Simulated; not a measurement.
K12+, configuration [He] 2s1 2p4 (not the ground configuration).

Calculated with a radial shooting solver on a logarithmic mesh with Libxc functionals: non-relativistic Kohn-Sham, PBE, spin-polarised, spherical densities, point nucleus; open shells are filled with parallel spins first.

Energy parts (hartree):
total: -506.82860
kinetic: 506.62120
electron-nucleus: -1087.48272
Hartree: 96.12181
exchange-correlation: -22.08890

Orbitals (lengths in bohr, moments of r in powers of bohr; r(90%) holds 90 % of the orbital's charge):
orbital  occ.  eigenvalue (hartree)  <1/r>      <r>  r(90%)
1s up       1             -145.9164  18.58  0.08133   0.145
1s down     1             -145.5751  18.59  0.08123   0.145
2s up       1             -26.94211  4.075   0.3621   0.557
2s down     0             -26.18191  4.032   0.3656   0.563
2p up       3             -24.85297  4.004   0.3173   0.515
2p down     1             -24.06297  3.981   0.3203   0.521

The highest occupied level is 2p down at -654.79 eV. The configuration is held as typed, so some empty levels lie below it. The spin density at the nucleus is 196.8 e/bohr^3 (1s -2.8, 2s 199.6), a Fermi contact field of 1.03e+04 T. Virial ratio -V/T = 2.00041. Summed over all electrons, <r^2> = 0.6640 bohr^2, which gives a Langevin (diamagnetic) susceptibility term of -0.526 x 10^-6 cm^3/mol. The density falls to 0.001 e/bohr^3 at r = 1.10 bohr. The electron density at the nucleus is 4383 e/bohr^3. Spin moment in Bohr magnetons: 3.

Cost: the calculation behind this took 0.09 s of wall time on one thread (processor not recorded).
